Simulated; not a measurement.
Candidate structures and what became of them. [YH2]+. Multiplicity 1 throughout.

The numbers are results of PBE/def2-TZVP with def2 ECPs, restricted as run, not measurements.

|  | start | first stationary point | final structure | point group | ΔE (kcal/mol) |
|---|---|---|---|---|---|
| A | linear | saddle of order 2 (D∞h; linear; against the end: H–Y 2.00 against 1.89 Å; sorted bond angles differing by up to 75°) | same bonds, bent, 105° | C2v | 0.0 |
| B | bent 150 | minimum | same bonds, bent, 105° | C2v | 0.0 |
| C | bent 90 | minimum | same bonds, bent, 105° | C2v | 0.0 |
| D | bent 120 | minimum | same bonds, bent, 105° | C2v | 0.0 |

A symmetric start tends to keep its symmetry and may stop on a saddle point; such points were followed down their imaginary modes. ΔE is the electronic energy of the final structure above the lowest one found. Bonds are judged by distance (1.2 times the sum of covalent radii, 1.32 for bridging hydrogen, 1.5 where pieces are held stiffly; atoms across a flat four-ring of two O, N, S or halogen bridges, and doubly bridged s-block atoms, are not joined). An optimiser finds the nearest stationary point, so a lower structure may exist.
